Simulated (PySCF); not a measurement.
C2H4ClNSi, SMILES N#CC[SiH2]Cl. Atoms are numbered in the order given.

```xyz
9

N      2.7614    -0.4573    -0.3150
C      1.8993     0.3133    -0.2357
C      0.7844     1.2433    -0.1550
Si    -0.8925     0.4372    -0.5539
Cl    -1.2840    -1.0192     0.8640
H      0.7332     1.6799     0.8565
H      0.9414     2.0761    -0.8631
H     -1.9347     1.4927    -0.4766
H     -0.8490    -0.1816    -1.9007
```
Charge 0, spin multiplicity 1.

Geometry optimised at B3LYP-D3(BJ)/def2-SVP. This is a generated structure with no PubChem entry under its InChIKey; it may be hypothetical. One conformer was computed; it need not be the lowest.

The numbers are results of PySCF with PBE/def2-TZVP, not measurements.

Atomic charges (e):

```tsv
atom	IAO	meta-Löwdin	Löwdin
N1	-0.24	-0.22	0.07
C2	0.13	0.10	-0.24
C3	-0.59	-0.47	-0.37
Si4	0.80	0.67	0.01
Cl5	-0.29	-0.27	0.24
H6	0.20	0.17	0.18
H7	0.20	0.17	0.18
H8	-0.11	-0.08	-0.02
H9	-0.10	-0.07	-0.02
```

Give the Mayer and Wiberg (Löwdin basis) orders of the bonds. (The exact figures need the calculation; the answer reports its results.)


| bond | Mayer | Wiberg |
|---|---|---|
| N1–C2 | 3.12 | 3.31 |
| C2–C3 | 1.04 | 1.38 |
| C3–Si4 | 0.94 | 1.10 |
| Si4–Cl5 | 1.20 | 1.85 |
| C3–H6 | 0.91 | 0.81 |
| C3–H7 | 0.90 | 0.81 |
| Si4–H8 | 0.92 | 0.93 |
| Si4–H9 | 0.93 | 0.93 |
